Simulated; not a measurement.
Reactions of `CO[Si]([SiH3])(Cl)Cl`.

Program: an electronic-structure code. Geometries: PBE0-D4/def2-TZVP. ΔE: electronic, gas phase. CBS: MP2 limit from def2 TZ/QZ plus the TZ coupled-cluster correction, frozen cores. This one scheme is used for every species. For Ge outer-core shells are correlated without core-valence functions, which leaves a few kJ/mol of doubt a bond. Scalar relativity is left out up to krypton. One conformer a species, not always the lowest.

(1) Order these by ΔE at CCSD(T)/CBS, lowest first. (An estimate is asked.)
A. `CO[Si]([SiH3])(Cl)Cl` + `FC[NH][AlH][SH]` → `[SiH3]C[NH][AlH][SH]` + `CO[Si](F)(Cl)Cl`
B. `CO[Si]([SiH3])(Cl)Cl` + H–F → `CO[Si](F)(Cl)Cl` + SiH₄
C. `CO[Si]([SiH3])(Cl)Cl` + `NC(O)=S` → `CO[Si](O)(Cl)Cl` + `NC([SiH3])=S`
D. `CO[Si]([SiH3])(Cl)Cl` + `[OH][GeH2][F]` → `[F][GeH2][O][SiH3]` + `CO[SiH](Cl)Cl`
E. `CO[Si]([SiH3])(Cl)Cl` → `CO[SiH](Cl)Cl` + `[SiH2]`
F. `CO[Si]([SiH3])(Cl)Cl` + H–F → `F[Si]([SiH3])(Cl)Cl` + CH₃OH
G. `CO[Si]([SiH3])(Cl)Cl` + `C[O][GeH]([OH])[OH]` → `C[O][GeH]([OH])[O]C` + `O[Si]([SiH3])(Cl)Cl`
H. `CO[Si]([SiH3])(Cl)Cl` + `OC(F)(F)F` → `FC(F)(F)O[SiH3]` + `CO[SiH](Cl)Cl`

Largest T1 diagnostic: 0.018, for `NC([SiH3])=S`.

Results:

(1) A (-176.1 kJ/mol), B (-140.4 kJ/mol), C (-115.4 kJ/mol), D (-99.4 kJ/mol), H (-84.3 kJ/mol), F (-22.6 kJ/mol), G (+6.1 kJ/mol), E (+235.7 kJ/mol).

Wall-clock times of runs on species here: PBE0-D4/def2-TZVP vibrational analysis (15 runs), 0.9 s to 3.4 min each. They ran on 2 to 4 threads of various AMD EPYC, Arm Neoverse and Intel Xeon processors (where recorded). Some shared hosts; development build.
